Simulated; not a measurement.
C3H9In (`C[CH](C)[InH2]`). Charge 0, multiplicity 1. In takes the def2 core potential.

```xyz
13

C     1.250    0.765    0.245
C    -0.014    0.235   -0.418
C    -1.259    0.708    0.322
In    0.020   -1.943   -0.518
H     1.225    1.861    0.316
H     1.362    0.384    1.265
H     2.158    0.500   -0.306
H    -0.055    0.601   -1.448
H    -1.290    0.327    1.348
H    -2.186    0.402   -0.172
H    -1.279    1.804    0.391
H    -0.124   -2.830   -1.999
H     0.192   -2.813    0.975
```

Problem. List the harmonic frequencies (cm⁻¹, unscaled) at PBE0-D4/def2-TZVP. (An estimate is asked.)

Solution. Computed: 14i, 150, 181, 247, 259, 303, 406, 498, 504, 603, 896, 922, 985, 992, 1109, 1176, 1215, 1341, 1394, 1411, 1475, 1488, 1492, 1499, 1773, 1783, 3006, 3007, 3053, 3071, 3074, 3098, 3102.

Wall times of runs on this molecule (13 atoms): PBE0-D4/def2-TZVP relaxation, 79 s; PBE0-D4/def2-TZVP vibrational analysis, 10 min. They ran on 2 threads (processor not recorded). The program was a development build.
